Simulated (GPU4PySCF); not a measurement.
GPU4PySCF input file for Cr(Bz)2 (C₁₂H₁₂Cr), SMILES [Cr].c1ccccc1.c1ccccc1 (of its parts, which are bonded in the computed structure), neutral, multiplicity 1, PBE-D3(BJ)/def2-TZVP. 

```python
import numpy as np
import cupy as cp
from pyscf import gto, lo
from gpu4pyscf import dft
from pyscf.geomopt import geometric_solver

mol = gto.M(
    atom='''
    Cr    0.00000000    0.00000000   -0.00000000
    C    -0.70731936    1.22511307    1.60453221
    C    -1.41463872   -0.00000000    1.60453222
    C    -0.70731936   -1.22511307    1.60453221
    C     0.70731936   -1.22511307    1.60453221
    C     1.41463872    0.00000000    1.60453221
    C     0.70731936    1.22511307    1.60453221
    H    -1.24905023    2.16341845    1.55221460
    H    -2.49810045   -0.00000001    1.55221461
    H    -1.24905022   -2.16341846    1.55221461
    H     1.24905023   -2.16341845    1.55221460
    H     2.49810046    0.00000000    1.55221460
    H     1.24905022    2.16341845    1.55221460
    C     0.70731936   -1.22511307   -1.60453221
    C    -0.70731936   -1.22511307   -1.60453221
    C    -1.41463872   -0.00000000   -1.60453221
    C    -0.70731936    1.22511307   -1.60453221
    C     0.70731936    1.22511307   -1.60453221
    C     1.41463872    0.00000000   -1.60453222
    H     1.24905023   -2.16341845   -1.55221460
    H    -1.24905022   -2.16341845   -1.55221460
    H    -2.49810046   -0.00000000   -1.55221460
    H    -1.24905023    2.16341845   -1.55221460
    H     1.24905022    2.16341846   -1.55221461
    H     2.49810045    0.00000001   -1.55221461
    ''',
    basis='def2-TZVP',
    charge=0,
    spin=0,
    max_memory=12000,
    verbose=3,
)
mf = dft.RKS(mol, xc='pbe').density_fit(auxbasis='def2-universal-jkfit')
mf.disp = 'd3bj'
mf.grids.atom_grid = (99, 590)
mf.conv_tol = 1e-9
mf.max_cycle = 100
mf.kernel()
conv, mol_eq = geometric_solver.kernel(mf, convergence_set='GAU', maxsteps=150)
print(mol_eq.tostring(format='xyz'))
mf.reset(mol_eq)
mf.kernel()
```

Output:

```
converged SCF energy = -1508.38835617328
[banner and settings of the optimiser left out]
Geometry optimization cycle 1
Cartesian coordinates (Angstrom)
 Atom        New coordinates             dX        dY        dZ
  Cr   0.000000   0.000000   0.000000    0.000000  0.000000  0.000000
   C  -0.707319   1.225113   1.604532    0.000000  0.000000  0.000000
   C  -1.414639   0.000000   1.604532    0.000000  0.000000  0.000000
   C  -0.707319  -1.225113   1.604532    0.000000  0.000000  0.000000
   C   0.707319  -1.225113   1.604532   -0.000000  0.000000  0.000000
   C   1.414639   0.000000   1.604532   -0.000000  0.000000  0.000000
   C   0.707319   1.225113   1.604532   -0.000000  0.000000  0.000000
   H  -1.249050   2.163418   1.552215    0.000000  0.000000  0.000000
   H  -2.498100  -0.000000   1.552215    0.000000  0.000000  0.000000
   H  -1.249050  -2.163418   1.552215    0.000000  0.000000  0.000000
   H   1.249050  -2.163418   1.552215    0.000000  0.000000  0.000000
   H   2.498100   0.000000   1.552215    0.000000  0.000000  0.000000
   H   1.249050   2.163418   1.552215    0.000000  0.000000  0.000000
   C   0.707319  -1.225113  -1.604532   -0.000000  0.000000  0.000000
   C  -0.707319  -1.225113  -1.604532    0.000000  0.000000  0.000000
   C  -1.414639   0.000000  -1.604532    0.000000  0.000000  0.000000
   C  -0.707319   1.225113  -1.604532    0.000000  0.000000  0.000000
   C   0.707319   1.225113  -1.604532   -0.000000  0.000000  0.000000
   C   1.414639   0.000000  -1.604532   -0.000000  0.000000  0.000000
   H   1.249050  -2.163418  -1.552215    0.000000  0.000000  0.000000
   H  -1.249050  -2.163418  -1.552215    0.000000  0.000000  0.000000
   H  -2.498100   0.000000  -1.552215    0.000000  0.000000  0.000000
   H  -1.249050   2.163418  -1.552215    0.000000  0.000000  0.000000
   H   1.249050   2.163418  -1.552215    0.000000  0.000000  0.000000
   H   2.498100   0.000000  -1.552215    0.000000  0.000000  0.000000

WARN: Mole.unit (angstrom) is changed to Bohr

converged SCF energy = -1508.38835617326
--------------- DFRKS_Scanner gradients ---------------
         x                y                z
0 Cr    -0.0000000000     0.0000000000     0.0000000028
1 C     0.0003028628    -0.0005214468    -0.0000984069
2 C     0.0006047999     0.0000000016    -0.0001017844
3 C     0.0003028615     0.0005214496    -0.0000984073
4 C    -0.0003028626     0.0005214470    -0.0000984062
5 C    -0.0006048063    -0.0000000002    -0.0001017858
6 C    -0.0003028601    -0.0005214453    -0.0000984063
7 H     0.0023698798    -0.0041045669     0.0002746291
8 H     0.0047395560    -0.0000000010     0.0002746686
9 H     0.0023698799     0.0041045643     0.0002746294
10 H    -0.0023698798     0.0041045669     0.0002746291
11 H    -0.0047395495    -0.0000000000     0.0002746684
12 H    -0.0023698822    -0.0041045694     0.0002746293
13 C    -0.0003028630     0.0005214471     0.0000984063
14 C     0.0003028603     0.0005214456     0.0000984057
15 C     0.0006048067     0.0000000002     0.0001017852
16 C     0.0003028628    -0.0005214473     0.0000984056
17 C    -0.0003028616    -0.0005214499     0.0000984068
18 C    -0.0006048003    -0.0000000016     0.0001017838
19 H    -0.0023698802     0.0041045676    -0.0002746289
20 H     0.0023698826     0.0041045700    -0.0002746292
21 H     0.0047395502     0.0000000000    -0.0002746683
22 H     0.0023698802    -0.0041045675    -0.0002746290
23 H    -0.0023698803    -0.0041045650    -0.0002746293
24 H    -0.0047395567     0.0000000010    -0.0002746685
----------------------------------------------
cycle 1: E = -1508.38835617  dE = -1508.39  norm(grad) = 0.0165819
Step    0 : Gradient = 3.316e-03/4.748e-03 (rms/max) Energy = -1508.3883561733
Hessian Eigenvalues: 2.58195e-02 2.60322e-02 2.60322e-02 ... 3.54286e-01 3.54286e-01 3.54286e-01

Geometry optimization cycle 2
Cartesian coordinates (Angstrom)
 Atom        New coordinates             dX        dY        dZ
  Cr   0.000000   0.000000   0.000591    0.000000  0.000000  0.000591
   C  -0.710369   1.230392   1.600397   -0.003049  0.005278 -0.004135
   C  -1.420739  -0.000000   1.600401   -0.006100 -0.000000 -0.004131
   C  -0.710369  -1.230392   1.600397   -0.003049 -0.005278 -0.004135
   C   0.710369  -1.230392   1.600397    0.003049 -0.005278 -0.004135
   C   1.420739   0.000000   1.600401    0.006100  0.000000 -0.004131
   C   0.710369   1.230392   1.600397    0.003049  0.005278 -0.004135
   H  -1.255563   2.174696   1.544623   -0.006513  0.011277 -0.007592
   H  -2.511127  -0.000000   1.544627   -0.013027  0.000000 -0.007587
   H  -1.255563  -2.174696   1.544623   -0.006513 -0.011277 -0.007592
   H   1.255563  -2.174696   1.544623    0.006513 -0.011277 -0.007592
   H   2.511127   0.000000   1.544627    0.013027  0.000000 -0.007587
   H   1.255563   2.174696   1.544623    0.006513  0.011277 -0.007592
   C   0.710247  -1.230180  -1.600285    0.002927 -0.005067  0.004247
[...]
   C  -1.420793  -0.000000  -1.598163   -0.000070 -0.000000  0.001017
   C  -0.710395   1.230437  -1.598152   -0.000035  0.000060  0.001022
   C   0.710395   1.230437  -1.598152    0.000035  0.000060  0.001022
   C   1.420793   0.000000  -1.598163    0.000070  0.000000  0.001017
   H   1.255597  -2.174755  -1.541062    0.000014 -0.000026  0.001888
   H  -1.255597  -2.174755  -1.541062   -0.000014 -0.000026  0.001888
   H  -2.511199  -0.000000  -1.541077   -0.000030 -0.000000  0.001882
   H  -1.255597   2.174755  -1.541062   -0.000014  0.000026  0.001888
   H   1.255597   2.174755  -1.541062    0.000014  0.000026  0.001888
   H   2.511199   0.000000  -1.541077    0.000030 -0.000000  0.001882
converged SCF energy = -1508.38912456827
--------------- DFRKS_Scanner gradients ---------------
         x                y                z
0 Cr    -0.0000000000     0.0000000000     0.0002439091
1 C    -0.0000076370     0.0000137136    -0.0000384392
2 C    -0.0000158667     0.0000000004    -0.0000394639
3 C    -0.0000076374    -0.0000137134    -0.0000384394
4 C     0.0000076369    -0.0000137136    -0.0000384389
5 C     0.0000158668    -0.0000000000    -0.0000394644
6 C     0.0000076371     0.0000137134    -0.0000384389
7 H    -0.0000034607     0.0000058415     0.0000125039
8 H    -0.0000068153    -0.0000000002     0.0000126267
9 H    -0.0000034605    -0.0000058417     0.0000125041
10 H     0.0000034608    -0.0000058415     0.0000125039
11 H     0.0000068153     0.0000000000     0.0000126267
12 H     0.0000034606     0.0000058416     0.0000125039
13 C     0.0000072662    -0.0000130466    -0.0000017993
14 C    -0.0000072664    -0.0000130463    -0.0000017996
15 C    -0.0000151293     0.0000000000    -0.0000007580
16 C    -0.0000072661     0.0000130466    -0.0000017996
17 C     0.0000072666     0.0000130464    -0.0000017991
18 C     0.0000151292    -0.0000000004    -0.0000007585
19 H     0.0000030161    -0.0000050640    -0.0000129303
20 H    -0.0000030159    -0.0000050641    -0.0000129302
21 H    -0.0000059214    -0.0000000000    -0.0000130497
22 H    -0.0000030161     0.0000050639    -0.0000129302
23 H     0.0000030158     0.0000050641    -0.0000129304
24 H     0.0000059214     0.0000000002    -0.0000130496
----------------------------------------------
cycle 4: E = -1508.38912457  dE = -1.15711e-06  norm(grad) = 0.000271679
Step    3 : Displace = 1.472e-03/1.886e-03 (rms/max) Trust = 2.000e-01 (+) Grad = 5.434e-05/2.439e-04 (rms/max) E (change) = -1508.3891245683 (-1.157e-06) Quality = 1.012
Hessian Eigenvalues: 2.45282e-02 2.58195e-02 2.60322e-02 ... 3.54286e-01 3.54295e-01 3.61974e-01

Geometry optimization cycle 5
Cartesian coordinates (Angstrom)
 Atom        New coordinates             dX        dY        dZ
  Cr  -0.000000   0.000000   0.000284    0.000000  0.000000 -0.000106
   C  -0.710403   1.230451   1.598174    0.000010 -0.000017 -0.000042
   C  -1.420809  -0.000000   1.598187    0.000019 -0.000000 -0.000041
   C  -0.710403  -1.230451   1.598174    0.000010  0.000017 -0.000042
   C   0.710403  -1.230451   1.598174   -0.000010  0.000017 -0.000042
   C   1.420809   0.000000   1.598187   -0.000019  0.000000 -0.000041
   C   0.710403   1.230451   1.598174   -0.000010 -0.000017 -0.000042
   H  -1.255596   2.174754   1.540783    0.000016 -0.000027 -0.000160
   H  -2.511197  -0.000000   1.540799    0.000032  0.000000 -0.000158
   H  -1.255596  -2.174754   1.540783    0.000016  0.000027 -0.000160
   H   1.255597  -2.174754   1.540783   -0.000016  0.000027 -0.000160
   H   2.511197   0.000000   1.540799   -0.000032  0.000000 -0.000158
   H   1.255596   2.174754   1.540783   -0.000016 -0.000027 -0.000160
   C   0.710387  -1.230422  -1.598125   -0.000008  0.000014  0.000027
   C  -0.710387  -1.230422  -1.598125    0.000008  0.000014  0.000027
   C  -1.420776  -0.000000  -1.598138    0.000017 -0.000000  0.000025
   C  -0.710387   1.230422  -1.598125    0.000008 -0.000014  0.000027
   C   0.710387   1.230422  -1.598125   -0.000008 -0.000014  0.000027
   C   1.420776   0.000000  -1.598138   -0.000017  0.000000  0.000025
   H   1.255582  -2.174729  -1.540868   -0.000015  0.000026  0.000195
   H  -1.255582  -2.174729  -1.540868    0.000015  0.000026  0.000195
   H  -2.511168  -0.000000  -1.540883    0.000031 -0.000000  0.000194
   H  -1.255582   2.174729  -1.540868    0.000015 -0.000026  0.000195
   H   1.255582   2.174729  -1.540868   -0.000015 -0.000026  0.000195
   H   2.511168   0.000000  -1.540883   -0.000031 -0.000000  0.000194
converged SCF energy = -1508.38912462659
--------------- DFRKS_Scanner gradients ---------------
         x                y                z
0 Cr     0.0000000000    -0.0000000000     0.0001739138
1 C    -0.0000018237     0.0000034513    -0.0000294952
2 C    -0.0000040395     0.0000000002    -0.0000302139
3 C    -0.0000018240    -0.0000034512    -0.0000294953
4 C     0.0000018236    -0.0000034514    -0.0000294950
5 C     0.0000040396     0.0000000000    -0.0000302142
6 C     0.0000018238     0.0000034512    -0.0000294950
7 H    -0.0000009339     0.0000015240     0.0000071712
8 H    -0.0000017732    -0.0000000001     0.0000072794
9 H    -0.0000009338    -0.0000015241     0.0000071712
10 H     0.0000009340    -0.0000015240     0.0000071711
11 H     0.0000017733     0.0000000000     0.0000072795
12 H     0.0000009338     0.0000015240     0.0000071711
13 C    -0.0000013428     0.0000020451     0.0000007224
14 C     0.0000013426     0.0000020452     0.0000007222
15 C     0.0000022812     0.0000000000     0.0000014605
16 C     0.0000013428    -0.0000020451     0.0000007222
17 C    -0.0000013425    -0.0000020452     0.0000007226
18 C    -0.0000022813    -0.0000000002     0.0000014602
19 H     0.0000007535    -0.0000012064    -0.0000073966
20 H    -0.0000007534    -0.0000012065    -0.0000073966
21 H    -0.0000014089    -0.0000000000    -0.0000075016
22 H    -0.0000007536     0.0000012064    -0.0000073966
23 H     0.0000007534     0.0000012065    -0.0000073967
24 H     0.0000014089     0.0000000001    -0.0000075015
----------------------------------------------
cycle 5: E = -1508.38912463  dE = -5.8315e-08  norm(grad) = 0.000190683
Step    4 : Displace = 1.296e-04/1.967e-04 (rms/max) Trust = 2.828e-01 (+) Grad = 3.814e-05/1.739e-04 (rms/max) E (change) = -1508.3891246266 (-5.831e-08) Quality = 1.257
Hessian Eigenvalues: 2.45282e-02 2.58195e-02 2.60322e-02 ... 3.54286e-01 3.54295e-01 3.61974e-01
Converged! =D

25
XYZ from PySCF
Cr         -0.00000000        0.00000000        0.00028394
C          -0.71040334        1.23045062        1.59817413
C          -1.42080891       -0.00000000        1.59818709
C          -0.71040333       -1.23045062        1.59817413
C           0.71040334       -1.23045062        1.59817413
C           1.42080892        0.00000000        1.59818709
C           0.71040334        1.23045062        1.59817413
H          -1.25559650        2.17475417        1.54078297
H          -2.51119682       -0.00000001        1.54079893
H          -1.25559649       -2.17475418        1.54078297
H           1.25559650       -2.17475418        1.54078297
H           2.51119683        0.00000000        1.54079893
H           1.25559649        2.17475418        1.54078297
C           0.71038693       -1.23042219       -1.59812510
C          -0.71038693       -1.23042219       -1.59812510
C          -1.42077613       -0.00000000       -1.59813788
C          -0.71038693        1.23042219       -1.59812510
C           0.71038693        1.23042219       -1.59812510
C           1.42077613        0.00000000       -1.59813789
H           1.25558208       -2.17472919       -1.54086759
H          -1.25558207       -2.17472919       -1.54086759
H          -2.51116801       -0.00000000       -1.54088327
H          -1.25558208        2.17472919       -1.54086759
H           1.25558207        2.17472919       -1.54086759
H           2.51116801        0.00000001       -1.54088328
converged SCF energy = -1508.38912462661
```

The calculation finished and met its thresholds.
